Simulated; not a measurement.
Results of a calculation; reference values are marked as such.
Ds, 110 electrons, occupied as [Rn] 5f14 6d9 7s1 (a chosen configuration; the ground configuration is not known).

Level of theory: scalar-relativistic Kohn-Sham, PBEsol, spin-unpolarised, spherical densities, point nucleus (a radial shooting solver on a logarithmic mesh with Libxc functionals).

Energy parts (Ry):
| part | energy |
|---|---|
| total | -89583.1199 |
| kinetic | 118640.0904 |
| electron-nucleus | -238981.8173 |
| Hartree | 32060.8849 |
| exchange-correlation | -1302.2780 |

Orbitals (lengths in bohr, moments of r in powers of bohr; <r^-3> diverges for s and p1/2; r(max) is where P^2 peaks):
orbital  occ.  eigenvalue (Ry)    r(max)       <r^4>  <r^-3>
1s          2        -13536.59  0.005467   6.835e-08       -
2s          2        -2731.467   0.03531   8.438e-06       -
2p          6        -2063.667   0.03265  0.00001010  106700
3s          2        -727.4096    0.1021   0.0003009       -
3p          6        -549.1678    0.1106   0.0004424   27860
3d         10        -439.7965   0.09152   0.0003553    2503
4s          2        -205.1053    0.2266    0.005654       -
4p          6        -147.5524    0.2532    0.009149    8018
4d         10        -105.9243    0.2559     0.01114   677.6
4f         14        -66.66430    0.2159     0.01027   158.8
5s          2        -51.83986    0.4528     0.08321       -
5p          6        -32.83527    0.5187      0.1528    2257
5d         10        -17.82941    0.5716      0.2676   166.8
5f         14         -4.08387    0.6399      0.7546   27.23
6s          2         -8.78292    0.9070       1.552       -
6p          6         -3.87199     1.109       4.245   421.8
6d          9         -0.42001     1.495       39.62   14.95
7s          1         -0.59896     2.209       99.02       -

The highest occupied level is 6d at -5.715 eV. Summed over all electrons, <r^2> = 79.36 bohr^2, which gives a Langevin (diamagnetic) susceptibility term of -62.9 x 10^-6 cm^3/mol.

Cost: the run behind this took 0.18 s of wall time on one thread (processor not recorded).
